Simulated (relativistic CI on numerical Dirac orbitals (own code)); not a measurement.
Calculated at this level of theory: Dirac-Coulomb-Breit CI, KLI orbitals optimised for each configuration, QED by a radiative potential, unscaled Slater integrals (own radial code, finite nucleus).

The strongest absorption lines from the ground level of an ion, among the configurations computed and to levels below about 1020 eV (vacuum wavelength in nm, gf): 1.2338 (0.46), 2.4053 (4), 2.4396 (0.97), 2.5642 (1.3), 3.7197 (4), 4.0227 (1.1), 4.1396 (1.7), 4.2894 (0.71).

(1) Which ion is it?
A. Cf61+
B. Th51+
C. Rn49+
D. Th53+

Answers

(1) D. Th53+ has 37 electrons and the ground level 4s²4p⁶4d ²D3/2; the strongest line goes to 4s²4p⁶4f ²F°5/2. The pattern of lines fixes the number of electrons, and along that sequence the line energies rise steadily with the charge (about as its square where n changes within one kind of shell, about linearly where n is kept but much faster in heavy ions where fine structure, which grows about as Z⁴, sets the gap, and irregularly where shells cross), which fixes Z. Configurations outside the model, such as inner-shell arrays, can give stronger lines. At this charge energies of transitions that change n are usually good to better than 1 %, and those within a shell (Δn = 0) to a few per cent.

LS names give the leading component of a level, which can be under half, so a name can repeat, a term be missing and a line seem to break the LS rules.

Timing: the run behind this took 1.7 s on one thread of Arm Neoverse V1. The host was shared with other jobs, which can slow a run.
